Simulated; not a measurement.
A set of 12 reactions (group exchange), with CCSD(T)/CBS values in kJ/mol:

```csv
reaction,ΔE
`C[SiH](N)O[SiH3]` + `[AlH3]` → `C[SiH]([AlH2])O[SiH3]` + NH₃,80.6
`[CH3][Sn]([F])([F])[Br]` + `C=CCC#N` → `[CH3][Sn]([F])([F])[C]#N` + `C=CCBr`,133.4
`O=C=C[TeH]` + `C=CC=C` → `C=CC(=C)[TeH]` + `C=C=O`,8.6
`[AlH2][O][SiH2]S` + `C=CF` → `C=C(F)[SiH2][O][AlH2]` + H₂S,47.7
`C=C([SiH3])CCl` + `CO[SiH](N)F` → `CO[Si](N)(F)[SiH3]` + `C=CCCl`,6.9
`[SiH3][O][Mg][Cl]` + `OC1CC1` → `OC1([SiH3])CC1` + `[OH][Mg][Cl]`,128.3
`[F][Ga]([SiH3])[Cl]` + `B1C[SiH2][SiH2]1` → `[SiH3]C1B[SiH2][SiH2]1` + `[F][GaH][Cl]`,12.6
`O[SiH]1[CH2][SnH2]1` + CH₄ → `C[SiH]1[CH2][SnH2]1` + H₂O,86.2
`COB(C)N` + `CC=[Se]` → `CB(N)C=[Se]` + `COC`,156.2
`[SeH][SiH]1C[SiH2]1` + `CBF` → `CB(F)[SeH]` + `C1[SiH2][SiH2]1`,-3.2
`[F][Ga]([SiH3])[Cl]` + `C=N` → `N=[CH][Ga]([F])[SiH3]` + HCl,141.3
`BrBBr` + `C=CF` → `BBr` + `C=C(F)Br`,142.6
```

Gas-phase electronic energies from the program, PBE0-D4/def2-TZVP geometries. CBS: MP2 limit from def2 TZ/QZ plus the TZ coupled-cluster correction, frozen cores. This one scheme is used for every species. Functionals use def2-TZVPP. B3LYP here is the variant with VWN-RPA as its local correlation; programs differ in this. def2 core potentials past Kr. For Br, Ga, Mg, Se, Sn, Te outer-core shells are correlated without core-valence functions, which leaves a few kJ/mol of doubt a bond. Scalar relativity is left out up to krypton. One conformer a species, not always the lowest. Close contacts that the SMILES don't draw, and that count in the energies: Al···F 2.08 Å in `C=C(F)[SiH2][O][AlH2]`.

**Question.** Give the mean, mean absolute and largest difference (level minus CCSD(T)/CBS, kJ/mol) for: r2SCAN-D4, PBE0-D4, PBE, PBE0, B3LYP, HF/def2-TZVPP, MP2/def2-TZVPP, SCS-MP2/def2-TZVPP, CCSD/def2-TZVPP, CCSD(T)/def2-TZVPP, HF/def2-QZVPP, SCS-MP2/def2-QZVPP, HF/CBS(def2), MP2/CBS(def2). (An estimate is asked.)

**Answer.** The calculation gave: 
```json
{"level": "r2SCAN-D4", "mean": "1.6", "mean absolute": "4.8", "largest": "9.9"}
{"level": "PBE0-D4", "mean": "-0.5", "mean absolute": "5.5", "largest": "-11.7"}
{"level": "PBE", "mean": "-2.1", "mean absolute": "9.5", "largest": "-19.2"}
{"level": "PBE0", "mean": "1.1", "mean absolute": "6.7", "largest": "12.5"}
{"level": "B3LYP", "mean": "4.2", "mean absolute": "7.0", "largest": "16.6"}
{"level": "HF/def2-TZVPP", "mean": "12.6", "mean absolute": "12.6", "largest": "28.3"}
{"level": "MP2/def2-TZVPP", "mean": "0.9", "mean absolute": "4.0", "largest": "9.1"}
{"level": "SCS-MP2/def2-TZVPP", "mean": "1.2", "mean absolute": "5.2", "largest": "-10.3"}
{"level": "CCSD/def2-TZVPP", "mean": "0.4", "mean absolute": "2.7", "largest": "-7.3"}
{"level": "CCSD(T)/def2-TZVPP", "mean": "-1.5", "mean absolute": "2.4", "largest": "-10.2"}
{"level": "HF/def2-QZVPP", "mean": "12.9", "mean absolute": "13.1", "largest": "30.5"}
{"level": "SCS-MP2/def2-QZVPP", "mean": "2.1", "mean absolute": "4.6", "largest": "8.8"}
{"level": "HF/CBS(def2)", "mean": "13.0", "mean absolute": "13.2", "largest": "30.8"}
{"level": "MP2/CBS(def2)", "mean": "2.4", "mean absolute": "4.4", "largest": "8.8"}
```

The largest T1 diagnostic in the set is 0.016, for `C=C=O` (customary mark 0.02).

CCSD(T)/CBS is a level of theory with its own doubt, and the functionals carry their triple-zeta basis error, so these figures describe this set and don't rank the functionals.

Wall times of runs on species here (2 to 14 atoms): PBE0-D4/def2-TZVPP single point (46 runs), 0.2 to 12 s each on 2 to 4 threads, plus one NVIDIA H100 GPU for 2 of the runs; r2SCAN-D4/def2-TZVPP single point (46 runs), 0.45 to 18 s each on 2 to 4 threads, plus one NVIDIA H100 GPU for 2 of the runs; CCSD(T)/def2-QZVPP single point (12 runs), 0.95 to 61 s each on 2 to 4 threads, plus one NVIDIA H100 GPU for 2 of the runs; MP2/def2-QZVPP single point (34 runs), 3.2 to 48 s each on 2 to 4 threads, plus one NVIDIA H100 GPU for 4 of the runs; CCSD(T)/def2-TZVPP single point (46 runs), 0.25 s to 18 min each on 2 to 4 threads, plus one NVIDIA H100 GPU for 5 of the runs; PBE0-D4/def2-TZVP vibrational analysis (30 runs), 0.8 s to 5 min each on 2 to 4 threads, plus one NVIDIA H100 GPU for one of the runs. They ran on various AMD EPYC, Arm Neoverse and Intel Xeon processors (where recorded). Some hosts and some GPUs were shared, and the program was a development build.
